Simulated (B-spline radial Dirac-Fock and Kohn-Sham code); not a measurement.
# Kohn-Sham estimates against Dirac-Fock for the levels of Np⁷⁺

System: Np⁷⁺ in the configuration 1s2 2s2 2p6 3s2 3p6 3d10 4s2 4p6 4d10 4f14 5s2 5p6 5d10 5f1 6s2 6p5.

The density-functional columns are spherical, spin-unpolarised Dirac-Kohn-Sham results without Breit or QED terms: −ε is minus the orbital energy of the initial state and ΔSCF the difference of two total energies. The reference in the last column comes from Dirac-Fock energy differences between relaxed states, corrected for Breit and QED terms. All numbers are from an atomic code on a B-spline grid, in eV; a selection of levels is shown. For the 1s level of heavy atoms much of the gap between ΔSCF and the reference is the Breit and QED part, -764.5 eV here; for other levels the error of the functional can be larger.

```tsv
level	LDA −ε	LDA ΔSCF	PBE −ε	PBE ΔSCF	Dirac-Fock
K	118741.6	119529.3	118828.1	119619.0	118768.1
L1	22348.7	22503.5	22362.8	22517.3	22538.1
L2	21591.4	21793.9	21598.6	21800.9	21705.6
L3	17557.2	17713.9	17560.2	17716.7	17714.8
M1	5733.3	5783.1	5737.0	5786.7	5854.5
M2	5382.4	5436.3	5384.0	5437.8	5478.4
M3	4450.4	4496.9	4450.9	4497.2	4548.3
M4	3885.4	3940.9	3885.2	3940.6	3958.3
M5	3697.2	3750.3	3696.9	3749.9	3773.1
N1	1540.0	1564.2	1541.8	1566.0	1613.8
N2	1380.3	1404.7	1381.1	1405.5	1443.3
N3	1135.6	1157.9	1136.4	1158.7	1197.2
N4	878.8	901.3	878.9	901.4	925.3
N5	833.9	855.8	834.0	855.9	880.2
N6	496.0	518.8	495.5	518.3	520.7
N7	484.2	506.7	483.7	506.2	509.3
O1	416.7	430.4	416.5	430.2	446.6
O2	353.6	367.0	353.2	366.6	377.2
O4	200.3	211.8	200.1	211.6	212.2
O5	191.2	202.5	191.0	202.3	203.2
O6,7	89.22	98.39	88.92	98.08	95.78
P1	132.3	140.3	131.9	139.9	141.2
P2,3	102.8	109.9	102.5	109.6	108.3
```

Q: Order the estimates of the K (1s) level by their distance from the Dirac-Fock value, nearest first.
A. LDA −ε
B. PBE −ε
C. LDA ΔSCF
D. PBE ΔSCF

A: A (26.5 eV), B (60.1 eV), C (761.2 eV), D (850.9 eV).

An eigenvalue near the reference for a deep level is a cancellation of errors: it lacks relaxation, carries self-interaction and omits Breit and QED terms.

Values without a named source are computed, but for edge energies of neutral atoms, which are taken from tables.
